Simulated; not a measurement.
All-electron atom: N+ in [He] 2s2 2p2 (the NIST ground configuration).

All-electron calculation, scalar-relativistic Kohn-Sham, BP86, spin-polarised, spherical densities, finite nucleus; open shells are filled with parallel spins first; Fermi nuclear charge, rms radius 2.5582 fm. Program: a radial shooting solver on a logarithmic mesh with Libxc functionals.

Energy parts (eV):
total: -1471.572
kinetic: 1469.572
electron-nucleus: -3377.270
Hartree: 608.359
exchange-correlation: -172.233

Orbitals (lengths in bohr, moments of r in powers of bohr; <r^-3> diverges for s and p1/2; r(max) is where P^2 peaks; r(90%) holds 90 % of the orbital's charge):
orbital	occ.	eigenvalue (eV)	<r^-3>	r(90%)	<r>	r(max)
1s up	1	-402.1481	-	0.412	0.2299	0.1483
1s down	1	-400.8881	-	0.411	0.2291	0.1481
2s up	1	-33.8608	-	1.94	1.232	0.9823
2s down	1	-30.2486	-	2.01	1.267	0.9977
2p up	2	-22.0704	3.975	2.10	1.249	0.9068
2p down	0	-18.4781	3.660	2.24	1.322	0.9377

The highest occupied level is 2p up at -22.070 eV. The spin density at the nucleus is -0.0378 e/bohr^3 (1s -0.4383, 2s 0.4005). The density falls to 0.001 e/bohr^3 at r = 2.99 bohr. For comparison, the ionisation energy in NIST's Atomic Spectra Database is 29.601 eV (semi-empirical). In exact Kohn-Sham theory the highest level is minus the ionisation energy, but local and semilocal functionals leave it too shallow, through self-interaction and a potential that decays too fast; potentials with the right tail come closer. Spin moment in Bohr magnetons: 2. The electron density at the nucleus is 213.3 e/bohr^3 (large components only).

Time and hardware: the calculation behind this took 0.09 s (wall time) on one thread (processor not recorded).
